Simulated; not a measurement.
Q: Fr47+, configuration [Kr] 4d4. Calculated with a radial shooting solver on a logarithmic mesh with Libxc functionals: scalar-relativistic Kohn-Sham, r2SCAN, spin-polarised, spherical densities, finite nucleus; open shells are filled with parallel spins first (spin-orbit coupling, left out, can overturn this in heavy ions); meta-GGA in the generalised Kohn-Sham scheme; Fermi nuclear charge, rms radius 5.6951 fm. Some entries of the table are withheld. Estimate them.

orbital,occ.,eigenvalue (hartree),<1/r> (bohr^-1)
1s up,1,-3812.632,111.3
1s down,1,-3812.631,111.3
2s up,1,-768.4326,26.23
2s down,1,-768.1225,26.24
2p up,3,-662.8882,22.51
2p down,3,-662.6336,22.52
3s up,1,-251.7139,9.827
3s down,1,-251.6379,9.826
3p up,3,-221.6911,8.768
3p down,3,-221.5886,8.768
3d up,5,(1),8.171
3d down,5,(2),8.168
4s up,1,-114.5853,4.663
4s down,1,-113.8821,4.658
4p up,3,-103.5839,(3)
4p down,3,-102.8936,(4)
4d up,4,-92.53281,3.973
4d down,0,-91.83323,3.972

A: 
(1) 3d up eigenvalue (hartree): -194.0388
(2) 3d down eigenvalue (hartree): -193.8164
(3) 4p up <1/r> (bohr^-1): 4.261
(4) 4p down <1/r> (bohr^-1): 4.253

The calculation behind this took 0.23 s of wall time on one thread (processor not recorded).
